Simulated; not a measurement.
Values are calculated unless marked as measured or tabulated.
B II, 4 electrons, occupied as [He] 2s2.

Code: a radial shooting solver on a logarithmic mesh with Libxc functionals. Model: scalar-relativistic Kohn-Sham, SCAN, spin-unpolarised, spherical densities, finite nucleus; meta-GGA in the generalised Kohn-Sham scheme; Fermi nuclear charge, rms radius 2.406 fm.

Energy parts (eV):
part                     energy
total                  -661.929
kinetic                 660.307
electron-nucleus      -1486.710
Hartree                 261.690
exchange-correlation    -97.216

Orbitals (lengths in bohr, moments of r in powers of bohr; r(max) is where P^2 peaks):
orbital	occ.	eigenvalue (eV)	<r^4>	r(max)	<1/r>	<r^2>
1s	2	-196.7689	0.05647	0.2105	4.669	0.1455
2s	2	-19.7466	25.21	1.452	0.7946	3.767

The highest occupied level is 2s at -19.747 eV. For comparison, the ionisation energy in NIST's Atomic Spectra Database is 25.155 eV (measured). In exact Kohn-Sham theory the highest level is minus the ionisation energy, but local and semilocal functionals leave it too shallow, through self-interaction and a potential that decays too fast; potentials with the right tail come closer. The electron density at the nucleus is 73.82 e/bohr^3 (large components only). Summed over all electrons, <r^2> = 7.825 bohr^2, which gives a Langevin (diamagnetic) susceptibility term of -6.2 x 10^-6 cm^3/mol.

The calculation behind this took 0.24 s on one thread (processor not recorded).
